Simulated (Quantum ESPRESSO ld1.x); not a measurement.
Species: Ra LXXXV. Configuration: [He] 2s1 6p1 (not the ground configuration).

Method: scalar-relativistic Kohn-Sham, LDA (Slater exchange, Perdew-Wang correlation), spin-polarised, spherical densities, point nucleus; open shells are filled with parallel spins first; computed with ld1.x of Quantum ESPRESSO 7.5.

Energy parts (hartree):
part                      energy
total                  -9883.341
kinetic                12755.514
electron-nucleus      -22762.170
Hartree                  191.790
exchange-correlation     -68.475

Orbitals (lengths in bohr, moments of r in powers of bohr; <r^-3> diverges for s and p1/2; r(max) is where P^2 peaks):
| orbital | occ. | eigenvalue (hartree) | r(max) | <r^-3> |
|---|---|---|---|---|
| 1s up | 1 | -4266.74 | 0.0087 | - |
| 1s down | 1 | -4265.31 | 0.0087 | - |
| 2s up | 1 | -1078.17 | 0.050 | - |
| 2s down | 0 | -1072.93 | 0.050 | - |
| 6p up | 1 | -104.035 | 0.651 | 1732 |
| 6p down | 0 | -103.243 | 0.656 | 1720 |

The highest occupied level is 6p up at -2830.9 eV. The configuration is held as typed, so some empty levels lie below it. The density falls to 0.001 e/bohr^3 at r = 1.14 bohr. Spin moment in Bohr magnetons: 2. Summed over all electrons, <r^2> = 0.4054 bohr^2, which gives a Langevin (diamagnetic) susceptibility term of -0.321 x 10^-6 cm^3/mol.

The run behind this needed 0.64 s (wall time) on one thread (processor not recorded).
